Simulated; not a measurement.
H3Cl2GaO2 (SMILES O.[OH][Ga]([Cl])[Cl]), singlet, at a GFN2-xTB geometry (such geometries of metal compounds can be far from the true shape); SC-NEVPT2/STO-3G, CASSCF(6,5).

Input for the program:
Input:
```yaml
crystal:
  periodic: [false, false, false]
  atoms:
    - {symbol: Ga, position_ang: [-0.06536649, 0.17160528, -0.06555934]}
    - {symbol: Cl, position_ang: [1.42876684, -0.25217339, -1.46364652]}
    - {symbol: Cl, position_ang: [0.22885948, 0.58969798, 1.96529155]}
    - {symbol: O, position_ang: [-1.61477133, 0.71813128, -0.74949620]}
    - {symbol: H, position_ang: [-1.83194272, 1.61967412, -0.97024874]}
    - {symbol: O, position_ang: [-1.02792115, -1.83635807, 0.06492035]}
    - {symbol: H, position_ang: [-1.46638584, -1.90665514, -0.79379937]}
    - {symbol: H, position_ang: [-1.71341756, -1.82488637, 0.74502888]}
basis:
  gaussian:
    orbitals: STO-3G
magnetization: {spin_polarized: false}
correlation: {method: sc_nevpt2, electrons: all, active_space: {window: {electrons: 6, orbitals: 5}}}
```

The log (banner, timings and long lists left out):

```
Functional definition: HF
566 factors; integrals over basis functions are off by at most 4.2e-5 eV
mean field evaluation 1: about -80533.0635 eV, gradient 2.5e1 eV
mean field evaluation 2: about -80533.1306 eV, gradient 2.5e1 eV
mean field evaluation 4: about -80535.7745 eV, gradient 1.9e0 eV
mean field evaluation 8: about -80535.7976 eV, gradient 4.9e-4 eV
mean field -80535.79593486 eV, -2959.6359114831 hartree, gradient 1.5e-6 eV, S^2 0.000000; 0 other end points of the search recorded, 0 dependent functions left out
reference -80535.79593486 eV, -2959.6359114831 hartree; 42, 42 occupied and 7, 7 virtual orbitals, 566 factors
state -80536.90384277 eV, -2959.6766263477 hartree
state -80536.90384277 eV, -2959.6766263477 hartree; corrected -80539.38254768 eV, -2959.7677170730 hartree
Total energy: -80539.38254768 eV, -2959.7677170730 hartree
```
